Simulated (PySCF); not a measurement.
Isomers of C2H8O2Si, mass 92.029 u with the commonest isotopes. Method: PBE0-D3(BJ)/def2-SVP geometry optimisation, gas phase (PySCF). One conformer each, none proved a minimum here; rigid rotors.

Question: Order these by rotational constant B, largest first.
A. `[CH3:1][O:2][CH2:3][O:4][SiH3:5]` with C1–O2–C3–O4 -71°, O2–C3–O4–Si5 -52°
B. `[CH3:1][CH2:2][SiH:3]([OH:4])[OH:5]` with C1–C2–Si3–O4 58°, C2–Si3–O4–H 103°, C2–Si3–O5–H 164°
C. `[CH3:1][Si:2]([CH3:3])([OH:4])[OH:5]` with C1–Si2–O4–H -13°, C1–Si2–O5–H -83°

Answer: C (3449 MHz), B (2910 MHz), A (2394 MHz).

Question: Order these by out-of-plane moment Σ m c² = (Ia + Ib − Ic)/2, smallest first.
A. `[CH3:1][Si:2]([CH3:3])([OH:4])[OH:5]` with C1–Si2–O4–H -13°, C1–Si2–O5–H -83°
B. `[CH3:1][CH2:2][SiH:3]([OH:4])[OH:5]` with C1–C2–Si3–O4 58°, C2–Si3–O4–H 103°, C2–Si3–O5–H 164°
C. `[CH3:1][O:2][Si@@H:3]([CH3:4])[OH:5]` with C1–O2–Si3–C4 76°, O2–Si3–O5–H 52°
D. `[CH3:1][O:2][CH2:3][O:4][SiH3:5]` with C1–O2–C3–O4 -71°, O2–C3–O4–Si5 -52°

Answer: C (12.95 u·Å²), D (19.72 u·Å²), B (32.34 u·Å²), A (65.26 u·Å²).

Question: Order these by radius of gyration √(Σ m r²/M), largest first.
A. `[CH3:1][CH2:2][SiH:3]([OH:4])[OH:5]` with C1–C2–Si3–O4 58°, C2–Si3–O4–H 103°, C2–Si3–O5–H 164°
B. `[CH3:1][O:2][CH2:3][O:4][SiH3:5]` with C1–O2–C3–O4 -71°, O2–C3–O4–Si5 -52°
C. `[CH3:1][O:2][Si@@H:3]([CH3:4])[OH:5]` with C1–O2–Si3–C4 76°, O2–Si3–O5–H 52°
D. `[CH3:1][Si:2]([CH3:3])([OH:4])[OH:5]` with C1–Si2–O4–H -13°, C1–Si2–O5–H -83°

Answer: B (1.668 Å), C (1.649 Å), A (1.616 Å), D (1.547 Å).

```tsv
SMILES	point group	Ia (u·Å²)	Ib (u·Å²)	Ic (u·Å²)	κ	μa (D)	μb (D)	μc (D)
C[Si](C)(O)O	–	138.92	146.51	154.92	0.00	2.00	0.56	0.59
CC[SiH](O)O	–	98.89	173.66	207.87	-0.64	1.11	1.09	0.74
COCO[SiH3]	C1	64.63	211.11	236.31	-0.91	0.74	0.13	0.33
CO[Si@@H](C)O	C1	87.11	176.11	237.32	-0.60	1.11	0.20	0.73
```

Run times: 4 timed runs behind this (PBE0-D3(BJ)/def2-SVP geometry optimisation; inputs of 13 atoms) took 43 s to 2.4 min of wall time each, on one thread of various Arm Neoverse and Intel Xeon processors. The hosts were shared with other jobs.
